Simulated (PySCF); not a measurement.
How do the members of this family differ from one of them?

PySCF, PBE0/def2-SVPD, density fitting, gas phase; each molecule at its own PBE0-D3(BJ)/def2-SVP geometry, one conformer. Singlet excitations by full TDDFT with frozen cores and triplets by Tamm–Dancoff TDDFT. 

Reference: `[H][Ge]([CH3])([CH3])[CH3]`, with HOMO energy -8.33 eV, LUMO energy 0.56 eV, lowest singlet excitation 7.75 eV, lowest triplet excitation 7.57 eV, mean polarisability 69.9 au and dipole moment 0.51 D.

Changes against it:

```json
{"molecule": "[CH3][Ge]([CH3])([CH3])[C]#N", "Δ HOMO energy (eV)": "-0.53", "Δ LUMO energy (eV)": "-0.43", "Δ lowest singlet excitation (eV)": "-0.55", "Δ lowest triplet excitation (eV)": "-1.68", "Δ mean polarisability (au)": "+11.0", "Δ dipole moment (D)": "+4.17"}
{"molecule": "[CH3][Ge]([CH3])([CH3])[I]", "Δ HOMO energy (eV)": "+1.19", "Δ LUMO energy (eV)": "-0.88", "Δ lowest singlet excitation (eV)": "-2.28", "Δ lowest triplet excitation (eV)": "-2.54", "Δ mean polarisability (au)": "+35.0", "Δ dipole moment (D)": "+2.46"}
{"molecule": "[CH3][Ge]([CH3])([CH3])[Cl]", "Δ HOMO energy (eV)": "+0.13", "Δ LUMO energy (eV)": "-0.33", "Δ lowest singlet excitation (eV)": "-0.41", "Δ lowest triplet excitation (eV)": "-0.68", "Δ mean polarisability (au)": "+11.7", "Δ dipole moment (D)": "+2.47"}
{"molecule": "[CH3][Ge]([CH3])([CH3])[C](F)(F)F", "Δ HOMO energy (eV)": "-0.35", "Δ LUMO energy (eV)": "-0.29", "Δ lowest singlet excitation (eV)": "+0.21", "Δ lowest triplet excitation (eV)": "+0.22", "Δ mean polarisability (au)": "+11.3", "Δ dipole moment (D)": "+2.49"}
```

Rows whose labels were lost:

```json
{"row": "P", "Δ HOMO energy (eV)": "+0.69", "Δ LUMO energy (eV)": "-0.12", "Δ lowest singlet excitation (eV)": "-0.73", "Δ lowest triplet excitation (eV)": "-0.67", "Δ mean polarisability (au)": "+23.1", "Δ dipole moment (D)": "-0.41"}
{"row": "Q", "Δ HOMO energy (eV)": "+0.52", "Δ LUMO energy (eV)": "-0.39", "Δ lowest singlet excitation (eV)": "-0.99", "Δ lowest triplet excitation (eV)": "-1.10", "Δ mean polarisability (au)": "+1.9", "Δ dipole moment (D)": "+1.32"}
```

**Question.** Which row belongs to which of `C[CH2][Ge]([CH3])([CH3])[CH3]` and `[CH3][Ge]([CH3])([CH3])[OH]`?

**Answer.** P = `C[CH2][Ge]([CH3])([CH3])[CH3]` and Q = `[CH3][Ge]([CH3])([CH3])[OH]`. P and Q are told apart most clearly by the mean polarisability (+23.1 against +1.9 au).

Cost: 7 timed runs behind this (TDDFT PBE0/def2-SVPD; inputs of 14 to 20 atoms) took 39 s to 3.5 min of wall time each (median 71 s), on one thread of various Arm Neoverse and Intel Xeon processors. The hosts were shared with other jobs.
